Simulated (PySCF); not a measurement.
PySCF 2.14 output of an unrestricted PBE calculation on a single atom or ion in cc-pVDZ-X2C (9s8p6d4f1g, 100 functions), with the spin-free X2C one-electron Hamiltonian (Gaussian nucleus):

```
SCF conv_tol = 1e-09
number electrons alpha = 44  beta = 44
    J. P. Perdew, K. Burke, and M. Ernzerhof.,  Phys. Rev. Lett. 77, 3865 (1996)
    J. P. Perdew, K. Burke, and M. Ernzerhof.,  Phys. Rev. Lett. 78, 1396 (1997)
    J. P. Perdew, K. Burke, and M. Ernzerhof.,  Phys. Rev. Lett. 77, 3865 (1996)
    J. P. Perdew, K. Burke, and M. Ernzerhof.,  Phys. Rev. Lett. 78, 1396 (1997)
cycle= 1 E= -25708.4677052947  delta_E= -0.00817  |g|= 0.0321  |ddm|= 1.11
cycle= 2 E= -25708.4680017909  delta_E= -0.000296  |g|= 0.0218  |ddm|= 0.18
cycle= 3 E= -25708.46815238  delta_E= -0.000151  |g|= 0.00188  |ddm|= 0.051
cycle= 4 E= -25708.4681527982  delta_E= -4.18e-07  |g|= 3.89e-05  |ddm|= 0.00441
cycle= 5 E= -25708.4681527992  delta_E= -9.39e-10  |g|= 9.08e-07  |ddm|= 0.000258
converged SCF energy = -25708.4681527992  <S^2> = 1.4210855e-14  2S+1 = 1
```

The run itself started from symmetry-adapted Hartree-Fock orbitals and held the occupation by maximum overlap, on a logarithmic radial grid, so the iterations belong to that start.

Which element, charge and spin multiplicity is this?

Ac⁺ (actinium, charge +1), multiplicity 1; the state was [Rn] 7s2, closed-shell 1S.

Spin-orbit coupling, which splits the p, d and f shells strongly at this Z, is absent.
